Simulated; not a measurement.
Species: C2S, SMILES `[C]=C=S` (charge 0, multiplicity 1). This is the closed-shell singlet, an excited state; the ground state of CCS is a triplet.

Problem. Give a relaxed geometry from the program with B3LYP-D3(BJ)/def2-TZVP.

Solution. The relaxation of the closed-shell singlet ends at a linear structure (the atoms follow the SMILES).
Cartesian coordinates (Å) in one orientation:
```xyz
3

C     -1.397     0.008     0.000
C     -0.086    -0.012     0.000
S      1.482    -0.035     0.000
```
